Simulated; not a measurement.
Ionisation ladder of gadolinium, from Gd XLV to Gd LXIV. Each ion is in the ground configuration listed by NIST, and IE = E(next ion) - E(this ion), with E = 0 for the bare nucleus. All-electron calculation, scalar-relativistic Kohn-Sham, exchange-only LDA, spin-polarised, spherical densities, point nucleus; open shells are filled with parallel spins first (spin-orbit coupling, left out, can overturn this in heavy ions). Program: a radial shooting solver on a logarithmic mesh with Libxc functionals.

species    configuration  E (hartree)  IE, Delta-SCF (eV)  -e(HOMO) (eV)     HOMO  <r> HOMO (bohr)  IE, NIST (eV)    kind  error (eV)
Gd XLV          [Ar] 3d2   -9608.5461              3523.5         3468.0    3d up            0.199           3546  theory       -22.5
Gd XLVI         [Ar] 3d1   -9479.0591              3637.5         3581.6    3d up            0.197           3660  theory       -22.5
Gd XLVII            [Ar]   -9345.3845              4032.6         3984.0       3p            0.221           3980  theory       +52.6
Gd XLVIII   [Ne] 3s2 3p5   -9197.1904              4133.1         4084.8  3p down            0.220           4080  theory       +53.1
Gd XLIX     [Ne] 3s2 3p4   -9045.3032              4232.2         4184.7  3p down            0.219           4191  theory       +41.2
Gd L        [Ne] 3s2 3p3   -8889.7743              4362.6         4312.4    3p up            0.217           4294  theory       +68.6
Gd LI       [Ne] 3s2 3p2   -8729.4511              4466.0         4416.0    3p up            0.216           4578  theory      -112.0
Gd LII      [Ne] 3s2 3p1   -8565.3300              4567.9         4518.8    3p up            0.215           4693  theory      -125.1
Gd LIII         [Ne] 3s2   -8397.4634              4923.3         4880.2       3s            0.220           4914  theory        +9.3
Gd LIV          [Ne] 3s1   -8216.5339              5034.6         4990.9    3s up            0.219           5025  theory        +9.6
Gd LV               [Ne]   -8031.5175             11493.7        11359.1       2p           0.0806          11273  theory      +220.7
Gd LVI      [He] 2s2 2p5   -7609.1325             11770.4        11636.7  2p down           0.0801          11552  theory      +218.4
Gd LVII     [He] 2s2 2p4   -7176.5785             12041.9        11911.5  2p down           0.0796          11861  theory      +180.9
Gd LVIII    [He] 2s2 2p3   -6734.0464             12413.2        12273.0    2p up           0.0789          12147  theory      +266.2
Gd LIX      [He] 2s2 2p2   -6277.8687             12699.5        12560.2    2p up           0.0784          13183  theory      -483.5
Gd LX       [He] 2s2 2p1   -5811.1712             12980.4        12844.4    2p up           0.0779          13521  theory      -540.6
Gd LXI          [He] 2s2   -5334.1510             13957.6        13854.2       2s           0.0889          13943  theory       +14.6
Gd LXII         [He] 2s1   -4821.2202             14236.9        14131.8    2s up           0.0885        14224.6  theory       +12.4
Gd LXIII            [He]   -4298.0219               57885          57466       1s           0.0218        57783.9  theory      +100.9
Gd LXIV              1s1   -2170.7927               59070          58646    1s up           0.0217        59065.5  theory        +4.7

Reference values: NIST Atomic Spectra Database (exp. = measured, semi-emp. = semi-empirical, theory = theoretical value adopted there). The ionisation energy per charge of the ion left behind rises most, in proportion, at Gd LXIII ([He]), from 229.63 to 918.81 eV. Open shells are spherical and high-spin; term and fine-structure splittings are not resolved. Spin-orbit splitting is averaged out at the scalar-relativistic level. Nuclear size, the Breit interaction and QED, all absent here, shift the 1s and 2s values of heavy ions.

Run times: 20 timed runs behind this took 0.02 to 0.12 s of wall time each (median 0.08 s), on one thread (processor not recorded).
